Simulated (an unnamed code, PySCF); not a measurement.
Mean bond length (Å) of eight silicon and germanium compounds: PBE-D3(BJ) beside TPSSh-D3(BJ), computed with the unnamed code and PySCF for isolated molecules in the bases named; differences from unrounded values. The eight are the first of their class met in an unordered collection, after screening for sound electronic states; none was chosen by its value. Each level has its own optimised geometry.

```tsv
molecule	basis	TPSSh-D3(BJ)	PBE-D3(BJ)	difference
C3H11NOSi, SMILES CC(C)O[SiH2]N	def2-SVP	1.288	1.296	0.008
chloro(ethenylsilyl)silane (C2H7ClSi2), SMILES [SiH2](C=C)[SiH2]Cl	def2-SVP	1.537	(withheld)	(withheld)
C3H6GeO, SMILES C#CC[O][GeH3]	def2-SVP	1.380	(withheld)	(withheld)
C3H7NSi, SMILES N#CCC[SiH3]	def2-SVP	1.359	1.368	0.008
CH₅F₂NSi₂, SMILES F[SiH2]/C=N/[SiH2]F	def2-SVP	1.522	1.534	0.012
F2H6Si3, SMILES F[Si]([SiH3])([SiH3])F	def2-SVP	1.690	(withheld)	(withheld)
C2H2O3Si, SMILES O=C1OC(=O)[SiH2]1	def2-SVP	1.507	1.517	0.011
C4H10Si2, SMILES C#CCC([SiH3])[SiH3]	def2-SVP	1.424	1.434	0.010
```

**Question.** Fill in the missing entries. (Estimate from the structure and the level; the computed values follow.)

**Answer.** 
- chloro(ethenylsilyl)silane (C2H7ClSi2), SMILES [SiH2](C=C)[SiH2]Cl, PBE-D3(BJ): 1.547
- chloro(ethenylsilyl)silane (C2H7ClSi2), SMILES [SiH2](C=C)[SiH2]Cl, difference: 0.010
- F2H6Si3, SMILES F[Si]([SiH3])([SiH3])F, PBE-D3(BJ): 1.702
- F2H6Si3, SMILES F[Si]([SiH3])([SiH3])F, difference: 0.012
- C3H6GeO, SMILES C#CC[O][GeH3], PBE-D3(BJ): 1.389
- C3H6GeO, SMILES C#CC[O][GeH3], difference: 0.009

PBE-D3(BJ) lies below TPSSh-D3(BJ) in 0 and above it in 8 of the eight; the mean signed difference is 0.010 and the largest 0.012 Å.
